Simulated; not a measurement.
Reactions of H7NSeSi2 (`N[SiH2][Se][SiH3]`).

Calculated with an electronic-structure code (gas phase, PBE0-D4/def2-TZVP geometries, no zero-point term in ΔE). CCSD(T)/CBS is the MP2 limit (def2-TZVPP, def2-QZVPP) plus CCSD(T) − MP2 in def2-TZVPP, frozen cores. This one scheme is used for every species. Functionals use def2-TZVPP. B3LYP here is the variant with VWN-RPA as its local correlation; programs differ in this. def2 core potentials past Kr. For Ge, Se, Te outer-core shells are correlated without core-valence functions, which leaves a few kJ/mol of doubt a bond. Scalar relativity is left out up to krypton. Each species was taken in one conformer, which may not be the lowest.

```csv
reaction,CCSD(T)/CBS(def2) (kJ/mol)
`N[SiH2][Se][SiH3]` + `[GeH3][TeH]` → `N[SiH2][TeH]` + `[SiH3][Se][GeH3]`,13
`N[SiH2][Se][SiH3]` + `NC(N)O` → `NC(O)N[SiH3]` + `N[SiH2][SeH]`,22
`N[SiH2][Se][SiH3]` + silanol → `N[SiH2]O[SiH3]` + `[SiH3][SeH]`,?
`N[SiH2][Se][SiH3]` + `S[S][GeH3]` → `N[SiH2]SS` + `[SiH3][Se][GeH3]`,?
`N[SiH2][Se][SiH3]` + `OC(F)F` → `FC(F)O[SiH3]` + `N[SiH2][SeH]`,?
`N[SiH2][Se][SiH3]` + `NB[SiH2]Cl` → `NB[Se][SiH3]` + `N[SiH2][SiH2]Cl`,8
`N[SiH2][Se][SiH3]` + `ClB[SeH]` → `[SiH3]B(Cl)[SeH]` + `N[SiH2][SeH]`,78
`N[SiH2][Se][SiH3]` + `N[Si](O)(F)F` → `N[SiH2]O[Si](N)(F)F` + `[SiH3][SeH]`,-50
`N[SiH2][Se][SiH3]` + `O=CO` → `N[SiH2]C(=O)O` + `[SiH3][SeH]`,87
`N[SiH2][Se][SiH3]` + `C[Se][SiH2]Cl` → `C[Se][Se][SiH3]` + `N[SiH2][SiH2]Cl`,133
```

Problem. Fill in the missing values. (An estimate is asked.)

Solution. The program gave: `N[SiH2][Se][SiH3]` + silanol → `N[SiH2]O[SiH3]` + `[SiH3][SeH]`: -48.1 kJ/mol; `N[SiH2][Se][SiH3]` + `S[S][GeH3]` → `N[SiH2]SS` + `[SiH3][Se][GeH3]`: -11.2 kJ/mol; `N[SiH2][Se][SiH3]` + `OC(F)F` → `FC(F)O[SiH3]` + `N[SiH2][SeH]`: -11.9 kJ/mol.

Largest T1 diagnostic: 0.016, for `O=CO`.

Wall-clock times of runs on species here (5 to 13 atoms): PBE0-D4/def2-TZVPP single point (25 runs), 1 to 11 s each on 2 to 4 threads, plus one NVIDIA H100 GPU for one of the runs; CCSD(T)/def2-QZVPP single point, 8 min on 2 threads. They ran on various AMD EPYC, Arm Neoverse and Intel Xeon processors (where recorded). Some hosts and some GPUs were shared with other jobs. The program was a development build.
